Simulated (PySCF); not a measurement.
Hirshfeld charges from PBE0/pcSseg-1 densities (PySCF) at GFN2-xTB geometries, gas phase, one conformer each. Species are given as SMILES. The Hirshfeld scheme weights the molecular density at each point by an atom's share of the summed free-atom densities.

(1) Rank these species by the highest charge on any of their hydrogens, highest value first.
A. `O=[PH2][O-]`
B. `C#C/C(C=C)=N\C`
C. `O=C(O)C(F)(F)F`
D. `N(C)(C=S)C`
E. `C/C(=C/CO)CF`
F. `CCO[Si@](C)(NC)[SiH2]N`

(2) Rank these species by the lowest charge on any of their atoms, highest value first.
A. `CCC[C@@H]1O[C@H]1F`
B. `CCO[Si@](C)(NC)[SiH2]N`
C. `CC(C)(C)C(=O)F`
D. `C#C/C(C=C)=N\C`
E. `O=[PH2][O-]`
F. `C(=C(\C)CF)/CO`

(3) For each of these, name the hydrogen and the heavy atom of highest charge and the atom of lowest charge, and give the mean charge of the hydrogens: `[CH3:1][N:2]([CH3:3])[CH:4]=[S:5]`; `[CH2:1]=[C:2]1[CH2:3][CH2:4][C@H:5]1[C:6]#[N:7]`; `[CH3:1][C:2](=[O:3])[c:4]1[cH:5][s:6][c:7]([CH3:8])[p:9]1`; `[O:1]=[C:2]([OH:3])[C:4]([F:5])([F:6])[F:7]`; `[CH:1]#[C:2]/[C:3]([CH:4]=[CH2:5])=[N:6]\[CH3:7]`; `[CH3:1][CH2:2][CH2:3][C@@H:4]1[O:5][C@H:6]1[F:7]`; `[CH3:1][CH2:2][O:3][Si@:4]([CH3:5])([NH:6][CH3:7])[SiH2:8][NH2:9]`; `[CH3:1]/[C:2](=[CH:3]/[CH2:4][OH:5])[CH2:6][F:7]`; `[O:1]=[PH2:2][O-:3]`; `[CH3:1][C:2]([CH3:3])([CH3:4])[C:5](=[O:6])[F:7]`.

## Answers

(1) C (+0.209 e), E (+0.138 e), F (+0.117 e), B (+0.100 e), D (+0.059 e), A (-0.098 e).

(2) D (-0.136 e), A (-0.158 e), C (-0.218 e), F (-0.243 e), B (-0.307 e), E (-0.523 e).

(3) 
```
                SMILES                   H of highest charge  its q (e)  heavy atom of highest charge  its q (e)          atom of lowest charge  its q (e)  mean q of all H (e)
              CN(C)C=S             H on C1 (methyl hydrogen)     +0.059      C4 (thiocarbonyl carbon)     +0.019       S5 (thiocarbonyl sulfur)     -0.239               +0.049
       C=C1CC[C@H]1C#N            H on C5 (methine hydrogen)     +0.066           C6 (nitrile carbon)     +0.081          N7 (nitrile nitrogen)     -0.235               +0.053
      CC(=O)c1csc(C)p1           H on C5 (aromatic hydrogen)     +0.059   C2 (ketone carbonyl carbon)     +0.152             O3 (ketone oxygen)     -0.240               +0.051
        O=C(O)C(F)(F)F                 H on O3 (acid proton)     +0.209               C4 (CF3 carbon)     +0.255      O1 (acid carbonyl oxygen)     -0.243               +0.209
        C#C/C(C=C)=N\C             H on C1 (alkyne hydrogen)     +0.100             C3 (imine carbon)     +0.079            N6 (imine nitrogen)     -0.136               +0.054
    CCC[C@@H]1O[C@H]1F            H on C6 (methine hydrogen)     +0.059           C6 (sp3 C–F carbon)     +0.104            O5 (epoxide oxygen)     -0.158               +0.044
CCO[Si@](C)(NC)[SiH2]N                H on N9 (N–H hydrogen)     +0.117    Si4 (oxygen-bound silicon)     +0.386    N9 (silicon-bound nitrogen)     -0.307               +0.035
          C/C(=C/CO)CF           H on O5 (hydroxyl hydrogen)     +0.138           C6 (sp3 C–F carbon)     +0.027            O5 (alcohol oxygen)     -0.243               +0.055
           O=[PH2][O-]                H on P2 (P–H hydrogen)     -0.098    P2 (phosphoryl phosphorus)     +0.242  O3 or O1 (oxygen bonded to P)     -0.523               -0.098
        CC(C)(C)C(=O)F  H on C3 or H on C4 (methyl hydrogen)     +0.048       C5 (acyl halide carbon)     +0.246           O6 (carbonyl oxygen)     -0.218               +0.044
```

'Or' marks atoms within 0.002 e of each other.

Run times: 10 timed runs behind this (PBE0/pcSseg-1 NMR shielding; inputs of 5 to 25 atoms) needed 2.2 to 87 s of wall time each (median 18 s), on one thread of Arm Neoverse V1 or Intel Xeon 6975P-C (where recorded). Some hosts were shared with other jobs, which can slow a run.
